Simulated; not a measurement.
The cluster BC4, relaxed as a doublet with UKS r2SCAN-D4/def2-SVP, starting from the GFN1-xTB geometry. Force threshold 0.02 eV/Å.

Another isomer (doublet) lies 1.23 eV lower at PBE0-D4/def2-TZVP; other spin states weren't run for this one.

Start:

```xyz
5

B     0.1040    0.2465    1.2025
C    -1.2229    0.0863    0.4964
C     0.8415   -0.5119    0.0772
C     0.7740   -0.0074   -1.1691
C    -0.4966    0.1865   -0.6070
```

(1) Estimate the energy that the relaxation releases and the steps that it takes.

(2) Does the start keep its bonding?

(3) Predict the relaxed structure.

Results:

(1) 0.34 eV, in 8 steps; 14 s on 4 threads of Intel Xeon Platinum 8259CL on a shared host. No frequencies were taken in this run, so the end may be a saddle point.

(2) By distances, no bond broke or formed. The bond that changes most is B1–C5, from 1.91 to 1.69 Å (atoms count from 1).

(3) 
```xyz
5

B     0.0889    0.2386    1.0807
C    -1.3467    0.1868    0.5085
C     0.9684   -0.5690    0.0342
C     0.7915    0.0547   -1.1328
C    -0.5021    0.0890   -0.4906
```
Bond lengths: 4 × C–C 1.31 to 1.69 Å; 3 × B–C 1.55 to 1.69 Å.
